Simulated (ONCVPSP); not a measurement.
**Fr (Z = 87), ONCV: configuration errors across variants**

```
Element                 : Fr
Generator               : ONCVPSP 4.0.1
Type                    : optimised norm-conserving Vanderbilt (ONCV)
Functional              : PBE
Relativity              : scalar-relativistic
Frozen core             : [Xe] 4f14 5d10
Valence charge          : 9
Reference configuration : 6s2 6p6 6d1
Partial waves           : 6s: rc 2.95 bohr, ncon 4, nbas 8, qcut 4.4 1/bohr, 2 projectors, debl 3.9 Ha; 6p: rc 3.55 bohr, ncon 4, nbas 7, qcut 3 1/bohr, 3 projectors, debl 2 Ha; 6d: rc 4.00 bohr, ncon 3, nbas 6, qcut 2.4 1/bohr, 1 projector
Local potential         : polynomial inside 1.95 bohr (lpopt 5, dvloc0 2 Ha)
Core correction         : Teter function, fcfact 4, rcfact 1.6
```

All-electron excitation energies from the reference (eV): (1) 6s2 6p6 6d0 7s1 -1.926; (2) 6s2 6p6 6d0 2.109; (3) 6s2 6p6 6d0 7s0.5 -0.392.

Errors AE − PS in meV (a dash: test not solved or not reliable):

| change | (1) | (2) | (3) | bound ghosts | GHOST(+) flags above zero |
| --- | --- | --- | --- | --- | --- |
| base | +31 | -1.6 | +21 | none | s, p |
| d: nbas 7 | +31 | -1.6 | +21 | none | s, p |
| local potential polynomial inside 2.60 bohr (lpopt 5, dvloc0 0 Ha) | +14 | -1.6 | +9.9 | none | s |
| p: ncon 5, nbas 8 | +31 | -1.7 | +21 | none | s |
| s: qcut 4 | +40 | -1.6 | +27 | none | s, p |
| all radii but the core radius scaled by about 1.13 (s 3.34, p 4.02, d 4.52 bohr); local potential polynomial inside 2.20 bohr (lpopt 5, dvloc0 2 Ha) | -4.2 | -0.4 | -1.0 | none | s |

Problem. Give the same row for: s: qcut 5.3.

Solution. +5.8, -1.5, +4.3; bound ghosts: none; GHOST(+) flags above zero: s, p.

Timing: 7 timed runs behind this took 5 to 5.3 s of wall time each (median 5.1 s), on one thread (processor not recorded).
